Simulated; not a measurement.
Results of a calculation; reference values are marked as such.
Task: All-electron atom: the astatine ion At57+ in [Ar] 3d10. Level of theory: Dirac Kohn-Sham, LDA (Slater exchange, Perdew-Wang correlation), spin-unpolarised, spherical densities, finite nucleus; Fermi nuclear charge, rms radius 5.5391 fm (a radial shooting solver on a logarithmic mesh with Libxc functionals).

Spin-orbit splittings of the eigenvalues, e(l+1/2) - e(l-1/2), with zeta = 2 splitting/(2l+1) and mean radii in bohr:

| shell | occ. | splitting (eV) | zeta (eV) | <r> j=l-1/2 | <r> j=l+1/2 |
|---|---|---|---|---|---|
| 2p | 6 | 2613 | 1742 | 0.05183 | 0.06106 |
| 3p | 6 | ? | ? | 0.1524 | 0.1678 |
| 3d | 10 | 133.0 | 53.19 | 0.1448 | 0.1495 |
| 4p | 0 | 220.8 | 147.2 | 0.3112 | 0.3325 |

Estimate the 3p splitting.

Result: 619.1 eV (zeta = 412.7 eV).

Timing: the calculation behind this needed 0.07 s (wall time) on one thread (processor not recorded).
